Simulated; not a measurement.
Candidate structures and what became of them. F3HSi3. Multiplicity 1 throughout.

Level of theory: PBE0/def2-TZVP, restricted.

```tsv
	start	first stationary point	final structure	point group	ΔE (kcal/mol)
A	F[Si]1=[SiH][Si]1(F)F	minimum	same bonds	Cs	0.0
B	F[Si]1=[Si](F)[SiH]1F	minimum	same bonds	Cs	6.7
C	F[Si][SiH]=[Si](F)F	minimum	same bonds	C1	14.9
```

ΔE is the electronic energy of the final structure above the lowest one found. Bonds are judged by distance (1.2 times the sum of covalent radii, 1.32 for bridging hydrogen, 1.5 where pieces are held stiffly; atoms across a flat four-ring of two O, N, S or halogen bridges, and doubly bridged s-block atoms, are not joined). A few starts can't show that the lowest structure is among them. Each isomer stands in the conformation that its start led to.
